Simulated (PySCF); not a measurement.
# SnAt from Hartree–Fock to correlated methods

State: ²Π (doublet), unpaired electrons π ↑. Set-up: Sn def2-SVP with ECP28, At def2-SVP with ECP60; scalar-relativistic core potentials (PySCF 2.14). De refers to Sn + At in their high-spin ground configurations, without counterpoise correction. The functionals are run spin-unrestricted. A positive dipole means Sn(−)At(+).

```
      Level  Re (Å)  ωe (cm⁻¹)  De (eV)  μ (D)  CPU s a point (SCF and correlation, without the integrals)
        UHF   2.860        164     1.57  -2.95                                                        0.14
    UHF-MP2   2.837        171     2.48    n/a                                                        0.26
UHF-SCS-MP2   2.849        168     2.37    n/a                                                         n/a
   UHF-CCSD   2.851        167     2.32    n/a                                                         n/a
UHF-CCSD(T)   2.852        167     2.41    n/a                                                         9.5
        PBE   2.843        165     2.99  -1.74                                                         0.7
     r²SCAN   2.826        170     2.85  -1.87                                                        0.97
      M06-L   2.868        160     3.09  -1.83                                                        0.93
       PBE0   2.820        171     2.81  -2.03                                                         1.1
      B97-3   2.843        166     2.74  -2.18                                                        0.59
        M06   2.844        168     3.07  -1.74                                                           1
      ωB97X   2.813        174     2.82  -2.15                                                         1.8
```

The bond length runs from 2.813 Å (ωB97X) to 2.868 Å (M06-L). De spans 1.57 eV (UHF, mean field) to 3.09 eV (M06-L, meta-GGA). Correlation at CCSD(T) changes the Hartree–Fock bond energy by +0.84 eV; the triples alone change it by +0.09 eV.

Correlated steps freeze 8 core orbitals. Correlated levels converge slowly with the basis: in double zeta they bind strong bonds too weakly, by up to about 1 eV, and carry superposition errors of some tenths. Spin–orbit coupling is left out, which matters for elements this heavy, above all for dissociation energies. The state was picked by a PBE0 search and need not be the measured ground state.

The whole job (state search and all levels along the bond) took about 2.9 min on 1 thread of Arm Neoverse V2 (shared host), peak memory 0.58 GiB.
